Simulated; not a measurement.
A set of 12 reactions (group exchange), with CCSD(T)/CBS values in kJ/mol:

```csv
reaction,ΔE
`[SiH3][SiH2][SiH]1[CH2][AlH]1` + `F[CH2][AlH2]` → `F[CH]([AlH2])[SiH2][SiH3]` + `[CH2]1[AlH][SiH2]1`,30.5
`N[SiH2][Se][SiH3]` + `[AlH3]` → `[AlH2][Se][SiH3]` + `N[SiH3]`,-57.4
`C[SiH](F)[SiH2]S` + BH₃ → `B[SiH2][SiH](C)F` + H₂S,61.5
`C[SiH2][SiH2][AlH2]` + `[F][AlH2]` → `[F][AlH][SiH2][SiH2][AlH2]` + CH₄,-81.7
`[OH][Al]([SiH3])[Cl]` + `OCCCCl` → `[SiH3][Al]([Cl])[Cl]` + `OCCCO`,8.1
`B[SiH2]C=N` + `C=C1O[SiH2]1` → `B/C=C1\O[SiH2]1` + `N=C[SiH3]`,-60.3
`B[CH2][SnH3]` + `N=C(O)CS` → `N=C(O)[CH2][SnH3]` + `BCS`,35.3
`[AlH2][SiH3]` + `N[CH2][SnH3]` → `[AlH2][SiH2][CH2][SnH3]` + NH₃,-121.9
`[NH2][AlH][SiH]1[SiH2]S1` + SiH₄ → `[SiH3][SiH]1[SiH2]S1` + `[NH2][AlH2]`,18.0
`C[C](=O)[SnH3]` + `C#CC` → `CC#[C][SnH3]` + `CC=O`,-44.3
`N[SiH2]C[SeH]` + `[CH3][AlH][OH]` → `[OH][AlH][CH2][SeH]` + `C[SiH2]N`,-5.7
`NB(N)CO` + `COC(C)C` → `CC(C)OB(N)N` + `CCO`,-160.2
```

Calculated with an electronic-structure code (gas phase, PBE0-D4/def2-TZVP geometries, no zero-point term in ΔE). CCSD(T)/CBS is the MP2 limit (def2-TZVPP, def2-QZVPP) plus CCSD(T) − MP2 in def2-TZVPP, frozen cores. This one scheme is used for every species. Functionals use def2-TZVPP. B3LYP here is the variant with VWN-RPA as its local correlation; programs differ in this. def2 core potentials past Kr. For Se, Sn outer-core shells are correlated without core-valence functions, which leaves a few kJ/mol of doubt a bond. Scalar relativity is left out up to krypton. Each species was taken in one conformer, which may not be the lowest. Close contacts that the SMILES don't draw, and that count in the energies: Al···F 1.96 Å in `[F][AlH][SiH2][SiH2][AlH2]`; H···Al 1.96 Å in `[AlH2][SiH2][CH2][SnH3]`; Se···Al 2.72 Å in `[OH][AlH][CH2][SeH]`.

Q: Give the mean, mean absolute and largest difference (level minus CCSD(T)/CBS, kJ/mol) for: PBE0-D4, ωB97X-V, ωB97M-V, PBE, r2SCAN, B3LYP, SCS-MP2/def2-TZVPP, CCSD/def2-TZVPP, HF/def2-QZVPP, MP2/def2-QZVPP, SCS-MP2/def2-QZVPP, HF/CBS(def2), MP2/CBS(def2), CCSD/CBS(def2). (Estimate.)

A: the program gave:
| level | mean | mean absolute | largest |
| --- | --- | --- | --- |
| PBE0-D4 | -0.3 | 3.8 | -8.7 |
| ωB97X-V | 0.6 | 3.7 | 14.3 |
| ωB97M-V | -0.3 | 3.1 | 7.4 |
| PBE | 1.2 | 6.4 | -16.0 |
| r2SCAN | -1.3 | 3.5 | -8.0 |
| B3LYP | 2.0 | 6.1 | 28.4 |
| SCS-MP2/def2-TZVPP | 0.7 | 5.0 | 12.9 |
| CCSD/def2-TZVPP | -0.1 | 3.6 | 12.9 |
| HF/def2-QZVPP | 0.4 | 13.1 | 41.8 |
| MP2/def2-QZVPP | 0.0 | 4.2 | 9.8 |
| SCS-MP2/def2-QZVPP | 0.8 | 4.6 | 12.1 |
| HF/CBS(def2) | 0.4 | 13.1 | 41.8 |
| MP2/CBS(def2) | 0.1 | 4.4 | 11.1 |
| CCSD/CBS(def2) | 0.2 | 2.1 | 6.0 |

The largest T1 diagnostic in the set is 0.016, for `B/C=C1\O[SiH2]1` (customary mark 0.02).

CCSD(T)/CBS is a level of theory with its own doubt, and the functionals carry their triple-zeta basis error, so these figures describe this set and don't rank the functionals.

Wall times of runs on species here (3 to 18 atoms): PBE0-D4/def2-TZVPP single point (48 runs), 0.25 to 10 s each on 2 to 4 threads, plus one NVIDIA H100 GPU for one of the runs; wB97X-V/def2-TZVPP single point (48 runs), 0.45 to 19 s each on 2 to 4 threads, plus one NVIDIA H100 GPU for one of the runs; B97M-V/def2-TZVPP single point (36 runs), 0.55 to 20 s each on 2 to 4 threads, plus one NVIDIA H100 GPU for one of the runs; MP2/def2-QZVPP single point (36 runs), 8 to 37 s each on 2 to 4 threads, plus one NVIDIA H100 GPU for one of the runs; PBE0-D4/def2-TZVP relaxation (48 runs), 0.6 s to 2.7 min each on 2 to 4 threads, plus one NVIDIA H100 GPU for one of the runs; PBE0-D4/def2-TZVP vibrational analysis (35 runs), 1.7 s to 4 min each on 2 to 4 threads. They ran on various AMD EPYC, Arm Neoverse and Intel Xeon processors (where recorded). Some hosts and some GPUs were shared, and the program was a development build.
